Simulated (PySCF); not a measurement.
# How methods differ on the ionisation energy of Fm⁶⁷⁺

Fm⁶⁷⁺ [Ar] 3d10 4s2 4p3 (4S) → Fm⁶⁸⁺ [Ar] 3d10 4s2 4p2 (3P), as a difference of total energies. Calculation: PySCF 2.14, in an even-tempered Gaussian basis (17 s from 12 bohr⁻², ratio 2.5; 11 p from 15 bohr⁻², ratio 2.5; 7 d from 27 bohr⁻², ratio 2.5; 4 f from 71 bohr⁻², ratio 2.7; 4 g from 110 bohr⁻², ratio 2.7); the non-relativistic Hamiltonian (point nucleus). Correlated levels: outer shells: [Ne] frozen; virtual orbitals above 40 to 60 times the deepest correlated orbital energy dropped. The calculations carry no spin-orbit coupling.

```csv
method,ionisation energy (eV)
UHF,4720.4
LDA,4722.7
PBE,4722.2
PBE0,4722.2
r2SCAN,4722.7
BHandHLYP,4722.3
revPBE,4722.1
MP2 (outer shells),4721.6
SCS-MP2 (outer shells),4721.1
```

Spin-orbit coupling is strong in these open shells (close to jj coupling). The scalar numbers leave it out and a first-order estimate fails, so it can dominate the gap to the real levels.

All relativistic terms are absent from these numbers, so their closeness to the reference says little about the methods.

For comparison: 4840 ± 40 eV (theoretical estimate listed by NIST; NIST Atomic Spectra Database, ionization energies).
